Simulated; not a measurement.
CH₆BNSi (`C=NB[SiH3]`). Total charge 0; spin multiplicity 1.

```json
{"atom": "C1", "x (Å)": "-2.128", "y (Å)": "0.506", "z (Å)": "0.343"}
{"atom": "N2", "x (Å)": "-0.957", "y (Å)": "0.167", "z (Å)": "0.590"}
{"atom": "B3", "x (Å)": "0.317", "y (Å)": "-0.195", "z (Å)": "0.818"}
{"atom": "Si4", "x (Å)": "1.597", "y (Å)": "-0.314", "z (Å)": "-0.737"}
{"atom": "H5", "x (Å)": "-2.895", "y (Å)": "-0.236", "z (Å)": "0.109"}
{"atom": "H6", "x (Å)": "-2.429", "y (Å)": "1.556", "z (Å)": "0.355"}
{"atom": "H7", "x (Å)": "0.650", "y (Å)": "-0.436", "z (Å)": "1.943"}
{"atom": "H8", "x (Å)": "2.153", "y (Å)": "-1.692", "z (Å)": "-0.852"}
{"atom": "H9", "x (Å)": "2.748", "y (Å)": "0.612", "z (Å)": "-0.538"}
{"atom": "H10", "x (Å)": "0.943", "y (Å)": "0.032", "z (Å)": "-2.030"}
```

Q: List the harmonic frequencies (cm⁻¹, unscaled) at PBE0-D4/def2-TZVP. (Best estimate.)

A: The calculation gave: 77, 129, 229, 380, 404, 507, 625, 691, 841, 889, 939, 943, 962, 1032, 1178, 1197, 1524, 1939, 2202, 2205, 2211, 2597, 3057, 3136.

Q: Is this a minimum?

A: Yes, all 24 modes are real.

Q: Give the ideal-gas thermochemistry at 298.15 K and 1 bar (rigid rotor, harmonic oscillator; point group Cs, symmetry number 1).

A: Zero-point energy 178.8 kJ/mol; H(298) − E = 197.7 kJ/mol; entropy 322.5 J/(mol·K), of which translation 162.0, rotation 106.1, vibration 54.4; G(298) − E = 101.6 kJ/mol. Modes under 100 cm⁻¹ are hindered rotations or soft bends, so the harmonic entropy is rough.

Q: And at 400, 500, 600, 800 and 1000 K?

A: 
| T (K) | H − E (kJ/mol) | S (J/mol/K) | G − E (kJ/mol) |
| --- | --- | --- | --- |
| 400 | 208.6 | 353.6 | 67.1 |
| 500 | 221.0 | 381.4 | 30.3 |
| 600 | 235.0 | 406.7 | -9.1 |
| 800 | 266.4 | 451.8 | -95.1 |
| 1000 | 301.4 | 490.8 | -189.4 |

Wall times of runs on this molecule (10 atoms): PBE0-D4/def2-TZVP relaxation, 80 s; PBE0-D4/def2-TZVP vibrational analysis, 3.7 min. They ran on 2 threads of Intel Xeon Platinum 8259CL. The hosts were shared, and the program was a development build.
